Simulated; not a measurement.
Species: the rutherfordium ion Rf90+. Configuration: [Ne] 3s2 3p2.

Method: Dirac Kohn-Sham, PBE, spin-unpolarised, spherical densities, finite nucleus; open shells fill j = l - 1/2 first; Fermi nuclear charge, rms radius 5.95 fm (estimated from 0.836 A^(1/3) + 0.57 fm); computed with a radial shooting solver on a logarithmic mesh with Libxc functionals.

Energy parts (hartree):
part                       energy
total                 -26807.2310
kinetic                38744.3230
electron-nucleus      -67112.3908
Hartree                 1823.9442
exchange-correlation    -263.1073

Orbitals (lengths in bohr, moments of r in powers of bohr; r(90%) holds 90 % of the orbital's charge):
orbital  occ.  eigenvalue (hartree)      <r^2>  r(90%)  <1/r>      <r>
1s1/2       2             -6122.625  0.0001812  0.0212  155.8  0.01124
2s1/2       2             -1467.036   0.002561  0.0733  41.11  0.04582
2p1/2       2             -1438.166   0.001697  0.0625  41.22  0.03625
2p3/2       4             -1168.215   0.002794  0.0778  26.63  0.04791
3s1/2       2             -588.0649    0.01507   0.169  15.75   0.1142
3p1/2       2             -577.4302    0.01311   0.160  15.70   0.1055
3p3/2       0             -503.0266    0.01763   0.184  11.65   0.1231

The highest occupied level is 3p1/2 at -15712.7 eV. The electron density at the nucleus is 1.708e+07 e/bohr^3.

Cost: the run behind this took 0.06 s on one thread (processor not recorded).
